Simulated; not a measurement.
Reactions of CH₆AlFGe (`[F][AlH][CH2][GeH3]`).

Isolated molecules relaxed with PBE0-D4/def2-TZVP; ΔE leaves out vibrations. CCSD(T)/CBS is the MP2 limit (def2-TZVPP, def2-QZVPP) plus CCSD(T) − MP2 in def2-TZVPP, frozen cores. This one scheme is used for every species. DFT in def2-TZVPP. B3LYP here is the variant with VWN-RPA as its local correlation; programs differ in this. No spin–orbit coupling; open shells (•) take unrestricted orbitals. For Ge, Se outer-core shells are correlated without core-valence functions, which leaves a few kJ/mol of doubt a bond. Scalar relativity is left out up to krypton. One conformer a species, not always the lowest.

```csv
reaction,CCSD(T)/CBS(def2) (kJ/mol)
`[F][AlH][CH2][GeH3]` + NH₃ → `[NH2][AlH][CH2][GeH3]` + H–F,93
`[F][AlH][CH2][GeH3]` + H₂ → `[AlH2][CH2][GeH3]` + H–F,?
`[F][AlH][CH2][GeH3]` + `[CH3][AlH2]` → `[CH3][AlH][AlH][F]` + `[CH3][GeH3]`,?
`[F][AlH][CH2][GeH3]` + `FBS` → `F[BH][AlH][F]` + `S[CH2][GeH3]`,196
`[F][AlH][CH2][GeH3]` + `NC[SiH3]` → `[F][AlH][NH]C[SiH3]` + `[CH3][GeH3]`,?
`[F][AlH][CH2][GeH3]` + H–F → `F[CH2][AlH][F]` + GeH₄,129
`[F][AlH][CH2][GeH3]` → `[F][AlH]`• + `[CH2][GeH3]`•,372
`[F][AlH][CH2][GeH3]` + `C[SeH]` → `C[Se][AlH][F]` + `[CH3][GeH3]`,-107
`[F][AlH][CH2][GeH3]` + H₂O → `[OH][AlH][CH2][GeH3]` + H–F,50
`[F][AlH][CH2][GeH3]` + CH₄ → `[CH3][AlH][CH2][GeH3]` + H–F,197
```

Task: Fill in the missing values. (Estimate.)

Result: The calculation gave: `[F][AlH][CH2][GeH3]` + H₂ → `[AlH2][CH2][GeH3]` + H–F: +174.8 kJ/mol; `[F][AlH][CH2][GeH3]` + `[CH3][AlH2]` → `[CH3][AlH][AlH][F]` + `[CH3][GeH3]`: +10.1 kJ/mol; `[F][AlH][CH2][GeH3]` + `NC[SiH3]` → `[F][AlH][NH]C[SiH3]` + `[CH3][GeH3]`: -84.8 kJ/mol.

Largest T1 diagnostic: 0.016, for `[F][AlH]`•.

Wall-clock times of runs on species here (2 to 13 atoms): PBE0-D4/def2-TZVPP single point (24 runs), 0.05 to 4.4 s each; PBE0-D4/def2-TZVP relaxation (24 runs), 0.15 s to 5.3 min each; MP2/def2-QZVPP single point (15 runs), 8 to 37 s each; PBE0-D4/def2-TZVP vibrational analysis (22 runs), 0.15 s to 2.3 min each. They ran on 2 to 4 threads of various AMD EPYC, Arm Neoverse and Intel Xeon processors (where recorded). Some hosts were shared, and the program was a development build.
